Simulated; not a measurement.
A set of 12 reactions (germylene loss), with CCSD(T)/CBS values in kJ/mol:

| reaction | ΔE |
| --- | --- |
| `N[SiH](N)[GeH3]` → `N[SiH2]N` + `[GeH2]` | 180.0 |
| `FB[O][GeH3]` → `OBF` + `[GeH2]` | 193.5 |
| `F[C@H]1O[Si@H]1[GeH3]` → `FC1O[SiH2]1` + `[GeH2]` | 191.3 |
| `[GeH3][I]` → HI + `[GeH2]` | 252.4 |
| `[GeH3][SiH2][GeH2][SiH2][GeH2][GeH3]` → `[SiH3][GeH2][SiH2][GeH2][GeH3]` + `[GeH2]` | 197.1 |
| `[GeH3][SiH2][GeH2][SiH2][GeH2][GeH3]` → `[GeH3][SiH2][GeH2][SiH2][GeH3]` + `[GeH2]` | 211.7 |
| `[CH3][AlH][GeH3]` → `[CH3][AlH2]` + `[GeH2]` | 202.0 |
| `[GeH3][SiH2][GeH3]` → `[SiH3][GeH3]` + `[GeH2]` | 193.3 |
| `FC(F)(F)[O][GeH3]` → `OC(F)(F)F` + `[GeH2]` | 202.2 |
| `C[O][AlH][GeH3]` → `C[O][AlH2]` + `[GeH2]` | 202.0 |
| `O[P](O)[GeH3]` → `OPO` + `[GeH2]` | 172.3 |
| `O[SiH](O)[GeH3]` → `O[SiH2]O` + `[GeH2]` | 171.5 |

Program: an electronic-structure code. Geometries: PBE0-D4/def2-TZVP. ΔE: electronic, gas phase. CBS: MP2 limit from def2 TZ/QZ plus the TZ coupled-cluster correction, frozen cores. This one scheme is used for every species. DFT in def2-TZVPP. def2 core potentials past Kr. For Ge, I outer-core shells are correlated without core-valence functions, which leaves a few kJ/mol of doubt a bond. Scalar relativity is left out up to krypton. One conformer a species, not always the lowest.

Problem. Give the mean, mean absolute and largest difference (level minus CCSD(T)/CBS, kJ/mol) for: PBE-D4, PBE0-D4, ωB97M-V, B2PLYP, PBE, r2SCAN, HF/def2-TZVPP, MP2/def2-TZVPP, SCS-MP2/def2-TZVPP, CCSD/def2-TZVPP, CCSD(T)/def2-TZVPP, HF/def2-QZVPP, SCS-MP2/def2-QZVPP, CCSD/CBS(def2). (An estimate is asked.)

Solution. The calculation gave: 
```csv
level,mean,mean absolute,largest
PBE-D4,2.7,6.4,10.5
PBE0-D4,10.0,10.0,14.2
ωB97M-V,-10.2,10.2,-12.7
B2PLYP,-10.9,10.9,-16.6
PBE,-5.6,6.2,-15.9
r2SCAN,13.2,13.2,18.0
HF/def2-TZVPP,-34.5,34.5,-47.6
MP2/def2-TZVPP,17.3,17.3,23.0
SCS-MP2/def2-TZVPP,1.0,4.1,13.1
CCSD/def2-TZVPP,-3.2,4.0,-6.2
CCSD(T)/def2-TZVPP,2.7,3.0,7.2
HF/def2-QZVPP,-35.6,35.6,-49.8
SCS-MP2/def2-QZVPP,-0.3,4.7,10.3
CCSD/CBS(def2),-5.9,5.9,-7.5
```

The largest T1 diagnostic in the set is 0.015, for `FC1O[SiH2]1` (customary mark 0.02).

CCSD(T)/CBS is a level of theory with its own doubt, and the functionals carry their triple-zeta basis error, so these figures describe this set and don't rank the functionals.

Wall times of runs on species here (2 to 20 atoms): PBE-D4/def2-TZVPP single point (24 runs), 0.4 to 3.4 s each on 2 to 6 threads, plus one NVIDIA H100 GPU for 3 of the runs; wB97M-V/def2-TZVPP single point (24 runs), 1.2 to 14 s each on 2 to 6 threads, plus one NVIDIA H100 GPU for 3 of the runs; MP2/def2-QZVPP single point (19 runs), 4.7 to 29 s each on 2 to 6 threads, plus one NVIDIA H100 GPU for 3 of the runs; PBE0-D4/def2-TZVP vibrational analysis (19 runs), 3 s to 3.1 min each on 2 to 4 threads. They ran on various AMD EPYC, Arm Neoverse and Intel Xeon processors (where recorded). Some hosts and some GPUs were shared, and the program was a development build.
